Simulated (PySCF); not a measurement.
Au(pzH)(SMe), C₄H₇AuN₂S (singlet state).
Bonds: Au1–N2, Au1–S11, N2–C3, N2–N6, C3–C4, C4–C5, C5–N6, S11–C12. Hydrogens: H7 on C3; H8 on C4; H9 on C5; H10 on N6; H13, H14, H15 on C12.

Computed with PBE0-D3(BJ)/def2-SVP geometry optimisation, gas phase, def2 core potentials past Kr (PySCF 2.14.0).

(1) List the bond lengths, angles and torsions at this level.

## Answers

(1) 
| bond | length (Å) |
| --- | --- |
| Au1–N2 | 2.093 |
| Au1–S11 | 2.266 |
| N2–C3 | 1.331 |
| N2–N6 | 1.333 |
| C3–C4 | 1.405 |
| C3–H7 | 1.088 |
| C4–C5 | 1.384 |
| C4–H8 | 1.086 |
| C5–N6 | 1.345 |
| C5–H9 | 1.087 |
| N6–H10 | 1.013 |
| S11–C12 | 1.824 |
| C12–H13, C12–H14, C12–H15 | 1.099 |

Bonds in one row agree within 0.01 Å and their mean is given. A selection of angles:
| angle | degrees |
| --- | --- |
| N2–Au1–S11 | 177.6 |
| Au1–N2–C3 | 131.3 |
| Au1–N2–N6 | 122.4 |
| C3–N2–N6 | 106.3 |
| N2–C3–C4 | 110.2 |
| C3–C4–C5 | 104.8 |
| C4–C5–N6 | 106.7 |
| N2–N6–C5 | 112.0 |
| Au1–S11–C12 | 104.2 |
| H10–N6–N2 | 119.1 |
| H10–N6–C5 | 128.9 |

Dihedral angles: Au1–N2–C3–C4 180° (antiperiplanar); Au1–N2–N6–C5 180° (antiperiplanar); N2–C3–C4–C5 0° (synperiplanar); C3–C4–C5–N6 0° (synperiplanar); C4–C5–N6–N2 0° (synperiplanar). The mirror-image conformer, all signs reversed, is as good.

The C–C distances run from 1.384 Å (C4–C5) to 1.405 Å (C3–C4), a spread of 0.021 Å. N2 (nitrogen bonded to Au, C and N) is planar (angles 131.3°, 122.4° and 106.3°, sum 360.0°, 0.00 Å off the plane of its three neighbours). N6 (nitrogen bonded to C, N and H) is planar (angles 128.9°, 119.1° and 112.0°, sum 360.0°, 0.00 Å off the plane of its three neighbours).

Point group: C1 (no symmetry element, even within 0.4 Å). No frequency check.

Run time: the PBE0-D3(BJ)/def2-SVP geometry optimisation behind this (15 atoms in its input) took 2.5 min on one thread of Arm Neoverse V1, with a peak memory of 0.73 GiB. The host was shared with other jobs.
